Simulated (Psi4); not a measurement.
titanium atom (Ti), triplet (typed; the unrestricted solution is spin-contaminated).

Psi4 was given this input:
```
memory 2 GB

molecule {
0 3
Ti    0.00000000    0.00000000    0.00000000
}

set {
  basis aug-cc-pvdz
  reference uks
}

energy('bhhlyp')
print_variables()
```

Question: What does this run give for the <S^2>, number of basis functions, total energy, dipole moment?

Answer: 
```yaml
"<S^2>": 3.001
number_of_basis_functions: 59
total_energy: -849.3243 Eh
dipole_moment: 0.00 D
```

These values belong to the state on which the SCF converged, which isn't shown to be the lowest.
